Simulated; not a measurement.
Values are calculated unless marked as measured or tabulated.
Bi, configuration [Hg] 6p3 (the NIST ground configuration).

Code: a radial shooting solver on a logarithmic mesh with Libxc functionals. Model: Dirac Kohn-Sham, PBE, spin-unpolarised, spherical densities, finite nucleus; open shells are shared between the two j in proportion to 2j + 1; Fermi nuclear charge, rms radius 5.5211 fm.

Energy parts (hartree):
total: -21574.8710
kinetic: 25199.6208
electron-nucleus: -54673.8582
Hartree: 8297.8822
exchange-correlation: -398.5158

Orbitals (lengths in bohr, moments of r in powers of bohr; r(90%) holds 90 % of the orbital's charge):
orbital  occ.  eigenvalue (hartree)  r(90%)      <r>      <r^2>
1s1/2       2             -3324.020  0.0290  0.01580  0.0003465
2s1/2       2             -596.7431   0.103  0.06579   0.005190
2p1/2       2             -573.6179  0.0902  0.05388   0.003643
2p3/2       4             -488.3816   0.102  0.06293   0.004823
3s1/2       2             -144.0262   0.252   0.1710    0.03361
3p1/2       2             -133.5123   0.244   0.1615    0.03049
3p3/2       4             -114.4282   0.266   0.1780    0.03680
3d3/2       4             -97.09869   0.240   0.1545    0.02802
3d5/2       6             -93.05218   0.247   0.1595    0.02972
4s1/2       2             -33.05059   0.541   0.3770     0.1606
4p1/2       2             -28.46628   0.548   0.3778     0.1625
4p3/2       4             -23.76348   0.597   0.4124     0.1933
4d3/2       4             -16.28280   0.620   0.4161     0.2000
4d5/2       6             -15.40488   0.635   0.4271     0.2105
4f5/2       6              -5.69825   0.693   0.4381     0.2291
4f7/2       8              -5.49649   0.703   0.4442     0.2355
5s1/2       2              -5.77221    1.18   0.8320     0.7755
5p1/2       2              -4.18170    1.27   0.8856     0.8837
5p3/2       4              -3.27645    1.41   0.9751      1.072
5d3/2       4              -1.05641    1.82    1.211      1.697
5d5/2       6              -0.94629    1.89    1.255      1.826
6s1/2       2              -0.52845    3.19    2.177      5.373
6p1/2       1              -0.22010    4.16    2.751      8.757
6p3/2       2              -0.14953    4.89    3.203      11.94

The highest occupied level is 6p3/2 at -4.069 eV. Summed over all electrons, <r^2> = 76.08 bohr^2, which gives a Langevin (diamagnetic) susceptibility term of -60.3 x 10^-6 cm^3/mol. The density falls to 0.001 e/bohr^3 at r = 4.78 bohr.

Run time: the run behind this took 0.16 s (wall time) on one thread (processor not recorded).
